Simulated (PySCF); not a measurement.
C3H3ClF2. Atoms are numbered in the order given.

```xyz
9

F     -1.6378     0.2003     1.3939
C     -0.6303    -0.4381     0.7525
C     -0.6303    -0.4381    -0.7525
F     -1.6378     0.2003    -1.3939
C      0.3552     0.4091     0.0000
Cl     2.0779     0.0223     0.0000
H     -0.2738    -1.3308     1.2785
H     -0.2738    -1.3308    -1.2785
H      0.1372     1.4814     0.0000
```

Geometry optimised at B3LYP-D3(BJ)/def2-SVP. The structure was generated by enumeration; whether it is a known compound was not checked.

Calculation: M06-2X/def2-TZVP in PySCF.

ESP charges are fitted to the potential on shells at 1.4 to 2.0 van der Waals radii. Atomic charges (e):

```csv
atom,IAO,meta-Löwdin,ESP fit,Löwdin,Mulliken
F1,-0.29,-0.29,-0.16,0.15,(withheld)
C2,0.15,0.17,0.05,-0.31,(withheld)
C3,0.15,0.17,0.05,-0.31,(withheld)
F4,-0.29,-0.29,-0.16,0.15,(withheld)
C5,-0.18,-0.13,-0.24,-0.46,-0.14
Cl6,-0.06,-0.08,-0.09,0.33,-0.10
H7,0.16,0.13,0.15,0.14,0.14
H8,0.16,0.13,0.15,0.14,0.14
H9,0.19,0.16,0.25,0.16,(withheld)
```

Q: Fill in the missing entries. (Estimate from the structure and the level; the computed values follow.)

A: 
- F1, Mulliken: -0.20
- C2, Mulliken: 0.08
- C3, Mulliken: 0.08
- F4, Mulliken: -0.20
- H9, Mulliken: 0.19

Computed Mayer and Wiberg (Löwdin basis) orders of the bonds:
```
bond    Mayer  Wiberg
------  -----  ------
F1–C2    1.02    1.70
C2–C3    0.92    1.20
C3–F4    1.02    1.70
C2–C5    0.94    1.23
C3–C5    0.94    1.23
C5–Cl6   1.07    1.64
C2–H7    0.96    0.85
C3–H8    0.96    0.85
C5–H9    0.94    0.83
```
